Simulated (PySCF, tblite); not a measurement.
Structures optimised with GFN2-xTB, isolated species. One conformer each, none proved a minimum here. Atom numbers follow the mapped SMILES.

Task: Rank these C–C bonds from shortest to longest.
A. C3–C7 in `[CH3:1][CH2:2][c:3]1[cH:4][cH:5][p-:6][c:7]1[CH3:8]` (charge -1) with C1–C2–C3–C4 88°
B. C6–C7 in `[CH:1]#[C:2][CH2:3][PH+:4]1[CH2:5][CH:6]=[CH:7][CH2:8]1` (charge +1) with C2–C3–P4–C5 -172°, C3–P4–C5–C6 106°, P4–C5–C6–C7 9°, C6–C7–C8–P4 -8°, C3–P4–C8–C7 -108°
C. C6–C8 in `[CH:1]#[C:2][C@@H:3]([CH2:4][CH3:5])[C@@H:6]([CH3:7])[C:8](=[O:9])[O-:10]` (charge -1) with C2–C3–C4–C5 -64°, C2–C3–C6–C7 56°, C3–C6–C8–O9 -47°
D. C8–C9 in `[F:1][C:2]([F:3])([F:4])[CH2:5][P:6]1[CH:7]=[CH:8][CH2:9][CH:10]=[CH:11]1` with C2–C5–P6–C7 173°, C5–P6–C7–C8 134°, C7–C8–C9–C10 -34°, C8–C9–C10–C11 34°, C5–P6–C11–C10 -132°
E. C3–C4 in `[CH3:1][O:2][C@@H:3]1[CH:4]=[N:5][N:6]([SiH:7]([CH3:8])[CH3:9])[CH2:10]1` with C1–O2–C3–C4 -169°, N5–N6–Si7–C8 -142°
F. C4–C5 in `[CH3:1][C@@H:2]([CH2:3][CH2:4][C:5]#[N:6])[S:7](=[O:8])(=[O:9])[O-:10]` (charge -1) with C1–C2–C3–C4 -175°, C2–C3–C4–C5 78°, C1–C2–S7–O8 174°

Result: B (1.321 Å), A (1.386 Å), F (1.428 Å), D (1.499 Å), E (1.515 Å), C (1.602 Å).

- 1.321 Å: drawn double, both ends alkene CH carbon, in a 5-membered ring
- 1.386 Å: aromatic, both ends substituted aromatic carbon, in a 5-membered ring
- 1.428 Å: drawn single, sp3 carbon next to a nitrile to nitrile carbon
- 1.499 Å: drawn single, alkene CH carbon to allylic carbon, in a 6-membered ring
- 1.515 Å: drawn single, sp3 carbon bound to oxygen to C=N carbon, in a 5-membered ring
- 1.602 Å: drawn single, sp3 carbon next to a carbonyl to carboxylate carbon

Task: Order these C–C–P angles, narrowest first.
A. P4–C8–C7 in `[CH:1]#[C:2][CH2:3][PH+:4]1[CH2:5][CH:6]=[CH:7][CH2:8]1` (charge +1) with C2–C3–P4–C5 -172°, C3–P4–C5–C6 106°, P4–C5–C6–C7 9°, C6–C7–C8–P4 -8°, C3–P4–C8–C7 -108°
B. P6–C11–C10 in `[F:1][C:2]([F:3])([F:4])[CH2:5][P:6]1[CH:7]=[CH:8][CH2:9][CH:10]=[CH:11]1` with C2–C5–P6–C7 173°, C5–P6–C7–C8 134°, C7–C8–C9–C10 -34°, C8–C9–C10–C11 34°, C5–P6–C11–C10 -132°
C. C4–C5–P6 in `[CH3:1][CH2:2][c:3]1[cH:4][cH:5][p-:6][c:7]1[CH3:8]` (charge -1) with C1–C2–C3–C4 88°

Result: A (102.6°), C (112.7°), B (121.6°).

The numbers are calculated, not measured.
